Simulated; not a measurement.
Reactions of ClFH5NSi2 (`N[Si](F)([SiH3])Cl`).

Program: an electronic-structure code. Geometries: PBE0-D4/def2-TZVP. ΔE: electronic, gas phase. CCSD(T)/CBS adds triple-zeta CCSD(T) − MP2 to the extrapolated MP2 energy (def2 sets, frozen cores). This one scheme is used for every species, atoms too. For atomizations the MP2-based limit and the directly extrapolated one differ by several kJ/mol either way, and by 10 to 25 for some Ge, Se and Sn compounds, so smaller differences from it don't rank the levels. Open shells (•) are unrestricted, without spin–orbit coupling. Spin–orbit coupling would lower the free atoms: a little for Cl, F, Si. One conformer a species, not always the lowest.

Order these by ΔE at CCSD(T)/CBS, lowest first. (Estimate.)
A. `N[Si](F)([SiH3])Cl` + `CB(O)S` → `CB(S)O[SiH3]` + `N[SiH](F)Cl`
B. `N[Si](F)([SiH3])Cl` + CH₃OH → `CO[Si](N)([SiH3])Cl` + H–F
C. `N[Si](F)([SiH3])Cl` + CH₃OH → `CO[Si](N)(F)Cl` + SiH₄
D. `N[Si](F)([SiH3])Cl` → Cl• + F• + 5 H• + N• + 2 Si•
E. `N[Si](F)([SiH3])Cl` + H₂ → `N[SiH]([SiH3])Cl` + H–F
F. `N[Si](F)([SiH3])Cl` + H–F → `N[Si](F)(F)[SiH3]` + HCl

C (-30.8 kcal/mol), A (-22.6 kcal/mol), F (-11.0 kcal/mol), B (+7.0 kcal/mol), E (+29.5 kcal/mol), D (+811.7 kcal/mol).

Largest T1 diagnostic: 0.012, for `CB(S)O[SiH3]`.

Wall-clock times of runs on species here (2 to 14 atoms): PBE0-D4/def2-TZVP relaxation (13 runs), 0.15 to 86 s each on 2 to 4 threads, plus one NVIDIA H100 GPU for one of the runs; PBE0-D4/def2-TZVP vibrational analysis (12 runs), 0.15 s to 3.4 min each on 2 to 4 threads. They ran on various AMD EPYC and Arm Neoverse processors (where recorded). Some hosts and some GPUs were shared, and the program was a development build.
